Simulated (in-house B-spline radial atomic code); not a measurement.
PBE0 excitations of Pa VI (Pa5+)

Method: PBE0. Computed with a B-spline radial code for spherical atoms: linear response of the closed shell [Xe] 4f14 5d10 6s2 6p6 with the functional's adiabatic kernel; scalar-relativistic (spin-free one-electron X2C), finite nucleus, no spin-orbit coupling, no double excitations, S, P, D and F terms only; shells from n = 4 respond. Only terms of natural parity with L up to 3 were computed.

Spin-orbit coupling is strong here, so these LS terms don't match observed levels.

Command:
```bash
python run_td.py task.json out
```
Settings (radii: box in bohr, nucleus in fm):
```
Z                        91
electrons                86
configuration            [Xe] 4f14 5d10 6s2 6p6
hamiltonian              x2c
method                   pbe0
box_radius               16.35
rms_radius               5.69952
intervals                70
```

Time taken, with all properties: 9.1 s on 1 thread of Arm Neoverse N1 (shared host).

The lowest states, in the order of their Tamm-Dancoff energies; the method's threshold (minus the highest occupied level) is 71.98 eV. Labels give the largest channel, * marks a mixed state, and oscillator strengths are full-response dipole values. Semilocal kernels can invert the small singlet-triplet splittings of Rydberg terms. Energies in eV:

```tsv
state	full response	Tamm-Dancoff	oscillator strength
6p → 5f 3D	16.442	16.509	-
6p → 5f 1D	?	?	-
6p → 6d 3P	25.523	25.589	-
6p → 6d 3F	25.901	25.998	-
6p → 6d 1F	27.507	27.531	-
6p → 7s 3P	?	?	-
```

Question: Where does 6p → 5f 1D lie?

Answer: At 19.659 eV in full response, 19.897 eV in Tamm-Dancoff.

Question: Where does 6p → 7s 3P lie?

Answer: At 31.56 eV in full response, 31.57 eV in Tamm-Dancoff.

Question: How large is the singlet-triplet splitting of 6p → 5f (D terms) in Tamm-Dancoff?

Answer: 3.39 eV, from the unrounded values.

Question: What polarisabilities and dispersion coefficient does the method give?

Answer: Dipole 6.047 bohr³, quadrupole 20.44 bohr⁵, C6 39.33 hartree·bohr⁶ for two such species.
